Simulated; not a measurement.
A set of 12 reactions (redistribution), with CCSD(T)/CBS values in kJ/mol:

| reaction | ΔE |
| --- | --- |
| `[SiH3][CH2][GeH2][Cl]` + `F[SiH](Cl)C[SiH3]` → `F[SiH](Cl)[GeH2][Cl]` + `[SiH3]CC[SiH3]` | 77.5 |
| `[CH3][Zn][CH2]Cl` + `[CH3][Mo](=[O])(=[O])[OH]` → `[OH][Zn][CH2]Cl` + `[CH3][Mo]([CH3])(=[O])=[O]` | 55.3 |
| `[SiH3][CH2][GeH2][Cl]` + `O[SiH2][SiH2]P` → `[SiH3][CH2][GeH2][PH2]` + `O[SiH2][SiH2]Cl` | -16.5 |
| `N/C=C/[SiH2]Cl` + `O[SiH](O)/C=C/[SiH3]` → `O[SiH](O)/C=C\[SiH2]Cl` + `N/C=C/[SiH3]` | 3.4 |
| `[F][GeH]([F])[GeH3]` + `CC(C)[Si]F` → `[F][Ge]([F])([F])[GeH3]` + `CC(C)[SiH]` | 98.2 |
| `[CH3][AlH][O][SiH](F)F` + `BBr` → `F[SiH](F)Br` + `B[O][AlH][CH3]` | 3.6 |
| `S=C[SiH2]Br` + `[SiH3][SiH2]CCl` → `Cl[SiH2]Br` + `[SiH3][SiH2]CC=S` | -157.6 |
| `CC(C)[NH][Sn]([Cl])([Cl])[Cl]` + `[F][InH][SH]` → `[SH][Sn]([Cl])([Cl])[Cl]` + `CC(C)[NH][InH][F]` | 26.8 |
| `C#CBBC` + `OB([SiH3])Cl` → `CBB([SiH3])Cl` + `C#CBO` | 1.9 |
| `COB(S)Cl` + `BF` → `COBCl` + `FBS` | -18.9 |
| `B[CH]([GaH2])[SiH2]F` + `[F][GaH][F]` → `[F][GaH][GaH2]` + `BC(F)[SiH2]F` | 206.8 |
| `CO[Si](O)(Cl)Cl` + `C=C[SiH2]S` → `C=C[Si](O)(Cl)OC` + `S[SiH2]Cl` | -3.9 |

Gas-phase electronic energies from the program, PBE0-D4/def2-TZVP geometries. CBS: MP2 limit from def2 TZ/QZ plus the TZ coupled-cluster correction, frozen cores. This one scheme is used for every species. Double bonds are as drawn, so ΔE can hold a change between cis and trans. Functionals use def2-TZVPP. B3LYP here is the variant with VWN-RPA as its local correlation; programs differ in this. def2 core potentials past Kr. For Br, Ga, Ge, In, Mo, Sn outer-core shells are correlated without core-valence functions, which leaves a few kJ/mol of doubt a bond. Scalar relativity is left out up to krypton. One conformer a species, not always the lowest.

**Question.** Give the mean, mean absolute and largest difference (level minus CCSD(T)/CBS, kJ/mol) for: r2SCAN-D4, PBE0-D4, B3LYP-D4, ωB97X-V, PBE, B3LYP, HF/def2-TZVPP, MP2/def2-TZVPP, SCS-MP2/def2-TZVPP, CCSD/def2-TZVPP, MP2/def2-QZVPP, HF/CBS(def2), MP2/CBS(def2), CCSD/CBS(def2). (Best estimate.)

**Answer.** Computed: 
| level | mean | mean absolute | largest |
| --- | --- | --- | --- |
| r2SCAN-D4 | -2.4 | 6.3 | -13.8 |
| PBE0-D4 | -3.7 | 6.9 | -21.3 |
| B3LYP-D4 | -2.9 | 5.7 | -27.3 |
| ωB97X-V | -1.2 | 4.8 | -16.1 |
| PBE | -5.9 | 10.1 | -36.2 |
| B3LYP | -3.3 | 8.3 | -35.7 |
| HF/def2-TZVPP | 1.8 | 5.9 | -19.9 |
| MP2/def2-TZVPP | 2.4 | 5.3 | 25.4 |
| SCS-MP2/def2-TZVPP | 2.0 | 2.8 | 13.1 |
| CCSD/def2-TZVPP | 1.0 | 1.7 | 4.4 |
| MP2/def2-QZVPP | 1.8 | 4.5 | 24.4 |
| HF/CBS(def2) | 1.6 | 5.5 | -17.2 |
| MP2/CBS(def2) | 1.4 | 4.5 | 22.2 |
| CCSD/CBS(def2) | 0.0 | 1.2 | 4.1 |

The largest T1 diagnostic in the set is 0.025, for `[CH3][Mo]([CH3])(=[O])=[O]` (customary mark 0.02).

CCSD(T)/CBS is a level of theory with its own doubt, and the functionals carry their triple-zeta basis error, so these figures describe this set and don't rank the functionals.

Wall-clock times of runs on species here (4 to 16 atoms): PBE0-D4/def2-TZVPP single point (47 runs), 0.3 to 29 s each on 2 to 4 threads, plus one NVIDIA H100 GPU for 6 of the runs; wB97X-V/def2-TZVPP single point (47 runs), 0.95 to 22 s each on 2 to 4 threads, plus one NVIDIA H100 GPU for 6 of the runs; CCSD(T)/def2-QZVPP single point (6 runs), 4.8 s to 3.1 min each on 2 to 4 threads, plus one NVIDIA H100 GPU for 2 of the runs; PBE0-D4/def2-TZVP vibrational analysis (30 runs), 2.1 s to 7.4 min each on 2 to 4 threads, plus one NVIDIA H100 GPU for 2 of the runs. They ran on various AMD EPYC, Arm Neoverse and Intel Xeon processors (where recorded). Some hosts and some GPUs were shared, so the times are rough. The program was a development build.
